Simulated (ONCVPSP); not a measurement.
# revPBE ONCV dataset for thorium (Th), scalar-relativistic all-electron reference.

ONCVPSP 4.0.1 input, shortened (lines: element, Z, core and valence counts, functional; n l f; lmax; l rc ep ncon nbas qcut; lloc lpopt rc5 dvloc0; l nproj debl; icmod fcfact rcfact), revPBE, scalar-relativistic:

```
  Th 90.00   13    4  -102130      upf
    1    0    2.00
    2    0    2.00
    2    1    6.00
    3    0    2.00
    3    1    6.00
    3    2   10.00
    4    0    2.00
    4    1    6.00
    4    2   10.00
    4    3   14.00
    5    0    2.00
    5    1    6.00
    5    2   10.00
    6    0    2.00
    6    1    6.00
    6    2    2.00
    7    0    2.00
    3
    0    2.60    0.00    5    8    3.60
    1    3.20    0.00    3    7    5.20
    2    4.00    0.00    3    7    3.20
    3    3.45    0.06    5    8    3.40
    4    5    2.25   -1.00
    0    2    3.90
    1    2    0.90
    2    2    4.00
    3    3    1.30
    3    5.75    1.15
```

In the f channel the program set the typed energies aside and used -0.139, 1.161, 2.461 Ha.

Question: Does the generator finish with these settings?

Answer: Yes, a potential is produced and its reference levels are reproduced.

Question: Estimate the cutoffs (Ha) at which the residual kinetic energy of the hardest occupied pseudo-wave falls to 1 and 0.1 mHa per electron.

Answer: 12 Ha and 24 Ha.

Question: Does the potential have ghost states?

Answer: No bound ghost flagged; GHOST(+) flagged for s at 61.4 eV, f at 70.1 eV, d at 72.1 eV, f at 356.2 eV.

Question: Which valence shell sets the plane-wave cutoff?

Answer: 6s: 12 Ha for 1 mHa per electron, against 7 Ha for 7s.

Question: Tests: 6s2 6p6 6d2 7s1; 6s2 6p6 6d2 7s0; 6s2 6p6 6d1 7s0; 6s2 6p6 6d1 7s2. Which has the largest error in its energy relative to the reference configuration, and how large is it?

Answer: 6s2 6p6 6d1 7s0, with -176 meV (all-electron minus pseudo) on +37.62 eV.

The ONCVPSP run behind this took 5.1 s of wall time on one thread (processor not recorded).
